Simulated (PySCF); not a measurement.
Al2(mu-Br)2(OH)4 (Al2Br2H4O4), SMILES [OH][Al]([OH])[Br].[OH][Al]([OH])[Br] (of the two monomers; the molecule is their bridged dimer), neutral, multiplicity 1. Atoms are numbered in the order given.

```xyz
12

Al    -0.0015     0.0001     1.6396
Al    -0.0015     0.0001    -1.6396
Br     0.0657     1.7696     0.0000
O      1.4962    -0.2140     2.4212
H      1.8191     0.3315     3.1413
O     -1.5027     0.2141     2.4143
H     -1.8299    -0.3334     3.1310
Br    -0.0610    -1.7696     0.0000
O      1.4962    -0.2140    -2.4212
H      1.8191     0.3315    -3.1413
O     -1.5027     0.2141    -2.4143
H     -1.8299    -0.3334    -3.1310
```
Charge 0, spin multiplicity 1.

The structure is a stationary point at ωB97X-D3(BJ)/def2-SVP. The isomer is the one that the SMILES or the coordinates give; other isomers of the formula were not compared. One conformer was computed; it need not be the lowest.

The numbers are results of ωB97X-D3(BJ)/def2-SVP run with PySCF 2.14.0, not measurements.

Frequencies are harmonic and unscaled.

```
mode  ν (cm⁻¹)  IR (km/mol)  moving atoms (share of kinetic energy)
----  --------  -----------  --------------------------------------
1           20          1.1                         O 59 %, Br 27 %
2          111          0.5                          O 90 %, H 10 %
3          112          0.0         O 42 %, Br 35 %, Al 13 %, H 9 %
4          127          0.0                         O 64 %, Br 27 %
5          156          0.0                 O 42 %, H 34 %, Al 24 %
6          167          0.0                          H 60 %, O 34 %
7          169         15.1                 O 46 %, H 31 %, Br 23 %
8          184          0.6         O 50 %, Al 25 %, Br 16 %, H 9 %
9          185        231.9                          H 62 %, O 30 %
10         190          0.0                 O 50 %, Br 37 %, H 10 %
11         193          0.2                 O 53 %, H 25 %, Br 22 %
12         213          0.0                 Br 49 %, O 39 %, H 12 %
13         255          0.2                        Al 80 %, Br 16 %
14         258        187.9                          H 75 %, O 18 %
15         264          0.0                          H 81 %, O 14 %
16         316        300.2        Al 52 %, O 18 %, Br 16 %, H 15 %
17         339          0.0        Al 50 %, O 23 %, H 15 %, Br 12 %
18         393        232.0                Al 67 %, H 17 %, Br 12 %
19         541          1.1                          H 80 %, O 17 %
20         541          8.6                          H 67 %, O 31 %
21         546          0.0                          H 69 %, O 30 %
22         564        721.8                 H 70 %, O 15 %, Al 14 %
23         790        279.9                 O 60 %, Al 26 %, H 15 %
24         805          0.0                 O 59 %, Al 29 %, H 12 %
25         950          0.0                         Al 49 %, O 45 %
26         954        217.0                         Al 50 %, O 45 %
27        3985          0.2                                  H 94 %
28        3985        182.4                                  H 94 %
29        3987        261.1                                  H 94 %
30        3988          0.0                                  H 94 %
```
